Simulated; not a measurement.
One start relaxed at several levels (unnamed code in def2-TZVP; the program runs unrestricted): [Al(OH)2]+, multiplicity 3.

```xyz
5

Al     0.0251    -0.0648     0.0001
O      1.2528     0.0035    -1.0631
H      1.8440     0.5204    -1.6443
O     -1.2489    -0.3233     1.0152
H     -1.8730    -0.1358     1.6921
```
Charge +1, spin multiplicity 3.

Bonds are judged by distance (1.2 times the sum of covalent radii, 1.32 for bridging hydrogen, 1.5 where pieces are held stiffly; atoms across a flat four-ring of two O, N, S or halogen bridges, and doubly bridged s-block atoms, are not joined).

The multiplicity alone is fixed; the levels may sit in different spatial states.

```
level         first stationary point  lowering from it (kcal/mol)        final structure  point group  Al–O bonds (Å)  O–H bonds (Å)  lowest mode (cm⁻¹)  rough cost (core-s, shared machine)
------------  ----------------------  ---------------------------  ---------------------  -----------  --------------  -------------  ------------------  -----------------------------------
PBE                          minimum                          0.0  same bonds, bent, 86°           Cs  1.769 to 1.770          0.981                 218                                  100
r2SCAN                       minimum                          0.0  same bonds, bent, 85°           Cs           1.744          0.970                 213                                  200
B3LYP (VWN5)                 minimum                          0.0  same bonds, bent, 85°           Cs           1.750          0.972                 243                                  200
PBE0                         minimum                          0.0  same bonds, bent, 83°           Cs           1.743          0.969                 245                                  200
```

PBE: At this level the state lies 68.5 kcal/mol above the end found at multiplicity 1.
PBE: At the end point <S²> = 2.00.
r2SCAN: At this level the state lies 70.7 kcal/mol above the end found at multiplicity 1.
r2SCAN, B3LYP (VWN5), PBE0: At the end point <S²> = 2.01.
B3LYP (VWN5): At this level the state lies 74.8 kcal/mol above the end found at multiplicity 1.
PBE0: At this level the state lies 75.5 kcal/mol above the end found at multiplicity 1.
